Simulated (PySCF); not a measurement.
# Heavy-atom effects in Au(pzH)Cl ([Cl][Au]<-[n]1ccc[nH]1, C3H4AuClN2)

Geometry (Å), atoms numbered from 1 in this order:
```xyz
11

Au   -0.053    0.025   -2.601
N    -0.055    0.050   -0.555
C    -0.778    0.768    0.304
C    -0.427    0.439    1.622
C     0.555   -0.528    1.499
N     0.744   -0.724    0.181
H    -1.508    1.483   -0.068
H    -0.838    0.847    2.541
H     1.127   -1.079    2.242
H     1.380   -1.361   -0.281
Cl   -0.050   -0.004   -4.854
```

Level of theory for the GIAO shieldings: PBE0/pcSseg-1 (x2c-TZVPall-2c with s functions decontracted on Au, pcSseg-1 with s functions decontracted on Cl), isolated molecule, finite nuclei, PBE0-D3(BJ)/def2-SVP geometry (PySCF 2.14.0).

Isotropic shieldings, scalar-relativistic X2C:
| atoms | σ (ppm) |
| --- | --- |
| Au1 | 6806 |
| Cl11 | 1096.8 |
| N2 | 2.6 |
| N6 | 43.2 |
| C3 | 38.3 |
| C4 | 72.4 |
| C5 | 52.6 |
| H7 | 23.45 |
| H8 | 24.58 |
| H9 | 23.78 |
| H10 | 21.91 |

Task: What does spin–orbit coupling add to each value?

Result: 
```json
{"atoms": "Au1", "place against the nearest atom past Zn": "itself", "spin change": "+5439", "σ, full (ppm)": "12245"}
{"atoms": "Cl11", "place against the nearest atom past Zn": "bonded", "spin change": "+20.7", "σ, full (ppm)": "1117.5"}
{"atoms": "N2", "place against the nearest atom past Zn": "bonded", "spin change": "-9.8", "σ, full (ppm)": "-7.2"}
{"atoms": "N6", "place against the nearest atom past Zn": "2 bonds away", "spin change": "+0.3", "σ, full (ppm)": "43.4"}
{"atoms": "C3", "place against the nearest atom past Zn": "2 bonds away", "spin change": "+1.0", "σ, full (ppm)": "39.2"}
{"atoms": "C4", "place against the nearest atom past Zn": "3 bonds away", "spin change": "-0.8", "σ, full (ppm)": "71.6"}
{"atoms": "C5", "place against the nearest atom past Zn": "3 bonds away", "spin change": "+0.1", "σ, full (ppm)": "52.7"}
{"atoms": "H7", "place against the nearest atom past Zn": "3 bonds away", "spin change": "-0.14", "σ, full (ppm)": "23.31"}
{"atoms": "H8", "place against the nearest atom past Zn": "4 bonds away", "spin change": "-0.07", "σ, full (ppm)": "24.51"}
{"atoms": "H9", "place against the nearest atom past Zn": "4 bonds away", "spin change": "-0.20", "σ, full (ppm)": "23.58"}
{"atoms": "H10", "place against the nearest atom past Zn": "3 bonds away", "spin change": "-0.12", "σ, full (ppm)": "21.80"}
```

Spin change: spin–orbit X2C less spin-free X2C; at a heavy nucleus it also holds the spin-dependent field terms, which shield all compounds of the element alike (a few ppm at F already). Among H and C the largest spin change is at C3 (2 bonds away): shielded by 1.0 ppm, so its chemical shift falls against a spin-free estimate.

Task: How much does spin–orbit coupling lower the total energy, and what happens to the HOMO–LUMO gap?

Result: With screened-nuclear spin–orbit coupling the energy falls by 512.4 eV, nearly all of it in the cores of the heavy atoms; the gap goes from 5.60 to 5.49 eV.

Of two timed runs behind this (inputs of 11 atoms), the shorter took 2.1 min of wall time and the longer 9.7 min, on one thread of Arm Neoverse V1. The hosts were shared with other jobs.
